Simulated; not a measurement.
Values are calculated unless marked as measured or tabulated.
Problem. These are the eigenvalues of the occupied orbitals of an atom or ion with whole-number occupations (hartree). Level of theory: non-relativistic Kohn-Sham, TPSS, spin-polarised, spherical densities, point nucleus; meta-GGA in the generalised Kohn-Sham scheme (a radial shooting solver on a logarithmic mesh with Libxc functionals).

1s up: -3899.322
1s down: -3899.309
2s up: -708.9792
2s down: -708.9704
2p up: -687.5549
2p down: -687.5456
3s up: -206.0331
3s down: -206.0245
3p up: -195.5424
3p down: -195.5334
3d up: -176.0586
3d down: -176.0503
4s up: -77.55736
4s down: -77.53512
4p up: -72.64236
4p down: -72.61912
4d up: -63.51686
4d down: -63.49294
4f up: -50.92041
4f down: -50.89778
5s up: -39.58432

Which element is it, and in what charge state? The configuration may be excited. Open shells, if any, are filled with parallel spins first.

Solution. Z = 94, plutonium, charge +33: Pu33+ in [Kr] 4d10 4f14 5s1. The list shows which subshells hold electrons but not how many an open one holds; the 1s level, -3899.3 hartree, gives Z - s = 88.3 by -(Z - s)^2/2, which with screening narrows Z to a few neighbours, and the depths of the outer levels then fix element, charge and occupations together.

The calculation behind this took 0.2 s of wall time on one thread (processor not recorded).
